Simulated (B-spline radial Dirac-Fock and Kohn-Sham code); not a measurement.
X-ray scattering factor of Mt¹⁰⁰⁺

System: meitnerium as Mt¹⁰⁰⁺ in the configuration [He] 2s2 2p5 (predicted ground configuration).

Method: relativistic Hartree-Fock (Dirac-Fock) wave functions, averaged over the configuration. Computed with a radial atomic solver. f₀ is the Fourier transform of the spherical electron density, S the Waller-Hartree incoherent function, and s = sin θ/λ. The electron scattering factor follows from the Mott-Bethe formula f_e = 0.023934 Å⁻¹·(Z − f₀)/s².

```
s (Å⁻¹)     f₀      S  f_e (Å)
      0  9.000  0.000        –
   0.05  9.000  0.000  957.363
    0.1  8.999  0.001  239.343
   0.15  8.997  0.003  106.376
    0.2  8.996  0.006   59.838
   0.25  8.993  0.009   38.297
    0.3  8.990  0.013   26.596
   0.35  8.986  0.017   19.541
    0.4  8.982  0.022   14.961
   0.45  8.978  0.028   11.822
    0.5  8.972  0.035    9.576
    0.6  8.960  0.050    6.651
    0.7  8.946  0.069    4.887
    0.8  8.929  0.089    3.742
    0.9  8.911  0.113    2.957
      1  8.890  0.139    2.396
    1.1  8.867  0.168    1.981
    1.2  8.842  0.199    1.665
    1.4  8.786  0.269    1.224
    1.6  8.722  0.348    0.938
    1.8  8.650  0.437    0.741
      2  8.571  0.534    0.601
    2.5  8.343  0.811    0.385
      3  8.077  1.128    0.268
    3.5  7.779  1.476    0.198
      4  7.456  1.845    0.152
      5  6.761  2.612    0.098
      6  6.043  3.366    0.068
```

f₀ starts at the number of electrons, 9. The sum of ⟨r²⟩ over the electrons is 0.01509 bohr². For an ion f_e diverges as s goes to zero, because of the net charge.
